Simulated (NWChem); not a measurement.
```json
[
 {"": "A", "SMILES": "CC(F)(F)Cl", "formula": "C2H3ClF2", "geometry optimised at": "PBE0/def2-SVP"},
 {"": "B", "SMILES": "CC(C)(C)C#N", "formula": "C5H9N", "geometry optimised at": "PBE0/def2-SVP"},
 {"": "C", "SMILES": "C1=CCOC1", "formula": "C4H6O", "geometry optimised at": "PBE0/def2-SVP"},
 {"": "D", "SMILES": "FS(F)(F)(F)(F)F", "formula": "SF6", "geometry optimised at": "PBE0/def2-SVP"}
]
```

Q: Rank by dipole moment, lowest first, as NWChem gives it at B3LYP/6-31+G*. Flexible species stand in one conformer each, which need not be the lowest.

A: D (0.00 D), C (1.75 D), A (2.26 D), B (4.19 D)
